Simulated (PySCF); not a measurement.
Computed with B3LYP-D3(BJ)/def2-TZVP // r2SCAN-D4/def2-SVP run with PySCF. Gas-phase values, no solvent. One relaxed conformer stands for a flexible species; it need not be the lowest. B3LYP has the VWN-RPA correlation part, as in Gaussian. 

Reference species: [W(F)6] (neutral, multiplicity 1).

```json
{
  "mean_distance_from_the_central_atom_to_its_bonded_neighbours": "1.848 Å",
  "coordination_number": "6"
}
```

Changed species: [W(F)4(CH3)2] (2 of 6 F replaced by CH3; the reference has 0 of 6 F replaced by CH3).

### Question
What does the change do to the mean distance from the central atom to its bonded neighbours and coordination number?

### Answer
the mean distance from the central atom to its bonded neighbours increases by 0.111 Å, to 1.959 Å; the coordination number stays essentially unchanged.
